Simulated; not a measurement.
Input (wB97X/def2-TZVPD):

Input:
```yaml
crystal:
  periodic: [false, false, false]
  atoms:
    - {symbol: Be, position_ang: [0.00000000, 0.00000000, 0.00000000]}
    - {symbol: Cl, position_ang: [-0.00000000, -0.00000000, -1.80410498]}
    - {symbol: Cl, position_ang: [0.00000000, 0.00000000, 1.80410498]}
basis:
  gaussian:
    orbitals: def2-TZVPD
hamiltonian:
  xc: {name: wB97X}
```

End of the output:

```
integrals: 0.05 GiB planned
735 factors; their error is unknown
integrals: 0.09 GiB planned
186 factors; integrals over basis functions are off by at most 4.8e-5 eV
mean field: 0.43 GiB planned
mean field evaluation 1: about -25450.0708 eV, gradient 1.8e1 eV
mean field evaluation 2: about -25450.8132 eV, gradient 1.3e1 eV
mean field evaluation 4: about -25451.1356 eV, gradient 3.5e-1 eV
mean field evaluation 8: about -25451.1695 eV, gradient 6.1e-3 eV
mean field -25451.16952473 eV, -935.3132286116 hartree, gradient 1.6e-5 eV, S^2 0.000000; 0 other end points of the search recorded, 0 dependent functions left out
reference -25451.16947067 eV, -935.3132266248 hartree; 19, 19 occupied and 95, 95 virtual orbitals, 735 factors
Total energy: -25451.16947067 eV, -935.3132266248 hartree
```
